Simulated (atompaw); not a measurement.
## LDA (PW92) PAW (atompaw) dataset for W, non-relativistic all-electron reference.

The input file (atompaw 4.2.0.5):

```
W 74
LDA-PW loggrid 2001 logderivrange -7 5 301
6 6 5 4 0 0
6 0 1.5
6 1 0.5
5 2 4
0 0 0
c
c
c
c
v
v
c
c
c
v
v
c
c
v
c
2
2.80 2.50 2.00 2.60
n
n
y
2.8
n
custom polynom gramschmidtortho besselshape
3 0 troulliermartins
1.55
1.95
2.15
2.80
2.80
2.80
PWSCFOUT
UPFDX 0.0125d0 UPFXMIN -7.d0 UPFZMESH 74.d0
END
```

Command:

```bash
atompaw < W.input > W.log
```

Resulting log (summary file):

```
Completed calculations for W (AE)

 Exchange-correlation type: LDA, Perdew-Wang correlation

 Radial integration grid is logarithmic
 r0 =   9.2376146E-05 h =   6.8358348E-03   n =      2001 rmax =   8.0000000E+01

 Non-relativistic calculation

 AEatom converged in  42 iterations
   nz     =  74.00
   delta  =       1.379677536069E-17

 All Electron Orbital energies:
  n  l      occupancy      energy
  1  0      2.0000000E+00 -4.6821348E+03
  2  0      2.0000000E+00 -7.6976062E+02
  3  0      2.0000000E+00 -1.7578390E+02
  4  0      2.0000000E+00 -3.5189844E+01
  5  0      2.0000000E+00 -4.8402356E+00
  6  0      1.5000000E+00 -3.9363830E-01
  2  1      6.0000000E+00 -7.3807627E+02
  3  1      6.0000000E+00 -1.6105253E+02
  4  1      6.0000000E+00 -2.9038444E+01
  5  1      6.0000000E+00 -3.0570370E+00
  6  1      5.0000000E-01 -1.4259031E-01
  3  2      1.0000000E+01 -1.3349787E+02
  4  2      1.0000000E+01 -1.7807596E+01
  5  2      4.0000000E+00 -4.8539960E-01
  4  3      1.4000000E+01 -3.1498433E+00

 Total energy
   Total                    :   -30566.71139353229955

 ---
 Completed calculations for W (SC)

 Exchange-correlation type: LDA, Perdew-Wang correlation

 Radial integration grid is logarithmic
 r0 =   9.2376146E-05 h =   6.8358348E-03   n =      2001 rmax =   8.0000000E+01

 Non-relativistic calculation

 SCatom converged in   1 iterations
   nz     =  74.00
   delta  =       2.208817593507E-17

 Valence Electron Orbital energies:
  n  l      occupancy      energy
   5  0      2.0000000E+00 -4.8402356E+00
   6  0      1.5000000E+00 -3.9363830E-01
   5  1      6.0000000E+00 -3.0570370E+00
   6  1      5.0000000E-01 -1.4259031E-01
   5  2      4.0000000E+00 -4.8539960E-01

 Total energy
   Total                    :   -30566.71139353130275
   Valence                  :     -706.75219857600598

 PAW parameters:
       lmax =            2
         rc =    2.8078971211369610
        irc =         1511
   rc_shape =    2.5169772782546964
    rc_vloc =    2.0086580325401306
    rc_core =    2.6044957748055020
   Vloc: Norm-conserving Troullier-Martins with l= 3;e=   0.0000E+00
   Projector type: polynomial pseudization + Gram-Schmidt ortho.
   Bessel compensation charge shape zeroed at   2.5170E+00

 Number of basis functions     6
 No.   n  nodes  l      Energy         Cp coeff         Occ
  1    5    4    0   -0.4840236E+01  0.1000000E+01  0.2000000E+01
  2    6    5    0   -0.3936383E+00 -0.3045459E-01  0.1500000E+01
  3    5    3    1   -0.3057037E+01  0.1000000E+01  0.6000000E+01
  4    6    4    1   -0.1425903E+00  0.1575663E+01  0.5000000E+00
  5    5    2    2   -0.4853996E+00  0.1000000E+01  0.4000000E+01
  6  999    3    2    0.2800000E+01 -0.1605839E+01  0.0000000E+00

 Eigenvalues of overlap operator (in the basis of projectors):
    1        4.45431684E-01
    2        7.98530418E-01
    3        1.28865416E+00
    4        2.21486816E+00
    5        2.53071646E+03
    6        6.54530981E+03

 Orbital leakage outside PAW augmentation regions
   orb  is_core?  %out_of_sphere
   1 0    T           0.00
   2 0    T           0.00
   3 0    T          -0.00
   4 0    T           0.00
   5 0    F           0.13
   6 0    F          67.76
   2 1    T           0.00
   3 1    T           0.00
   4 1    T           0.00
   5 1    F           0.61
   6 1    F          88.08
   3 2    T           0.00
   4 2    T           0.00
   5 2    F          14.92
   4 3    T           0.01

 Summary of PAW energies
   Total valence energy     :   -706.75217897554955
   Smooth energy            :    -13.39711222218785
   One center               :   -693.35506675336171
   Smooth kinetic           :     27.01030765005744
   Vloc energy              :    -35.75596217185572
   Smooth exch-corr         :    -11.59474893139766
   One-center xc            :   -585.98035878918233
```

The run took about 0.82 s on one core of a shared server CPU.
